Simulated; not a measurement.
Values are calculated unless marked as measured or tabulated.
Species: Mn XI. Configuration: [Ne] 3s2 3p3.

Level of theory: Dirac Kohn-Sham, PBE, spin-unpolarised, spherical densities, finite nucleus; open shells fill j = l - 1/2 first; Fermi nuclear charge, rms radius 3.7057 fm (a radial shooting solver on a logarithmic mesh with Libxc functionals).

Energy parts (hartree):
part                       energy
total                 -1119.26351
kinetic                1134.60425
electron-nucleus      -2530.42514
Hartree                 320.90771
exchange-correlation    -44.35033

Orbitals (lengths in bohr, moments of r in powers of bohr):
orbital  occ.  eigenvalue (hartree)   <1/r>  small-component weight
1s1/2       2             -245.7590   24.93                8.07e-03
2s1/2       2             -36.65096   5.352                1.48e-03
2p1/2       2             -32.77390   5.292                1.46e-03
2p3/2       4             -32.38642   5.205                1.44e-03
3s1/2       2             -11.01737   1.899                4.17e-04
3p1/2       2              -9.83937   1.824                3.92e-04
3p3/2       1              -9.77117   1.806                3.89e-04
3d3/2       0              -7.96359   1.650                3.27e-04
3d5/2       0              -7.95290   1.646                3.26e-04
4s1/2       0              -5.03727  0.9192                1.73e-04

The highest occupied level is 3p3/2 at -265.89 eV. The electron density at the nucleus is 1.323e+04 e/bohr^3. The density falls to 0.001 e/bohr^3 at r = 1.84 bohr. For comparison, the ionisation energy in NIST's Atomic Spectra Database is 286.1 eV (semi-empirical). In exact Kohn-Sham theory the highest level is minus the ionisation energy, but local and semilocal functionals leave it too shallow, through self-interaction and a potential that decays too fast; potentials with the right tail come closer. Summed over all electrons, <r^2> = 3.917 bohr^2, which gives a Langevin (diamagnetic) susceptibility term of -3.1 x 10^-6 cm^3/mol.

Beside tabulated values, note that spin-unpolarised runs miss the spin-polarisation part of the exchange energy of open shells.

Run time: the calculation behind this took 0.09 s on one thread (processor not recorded).
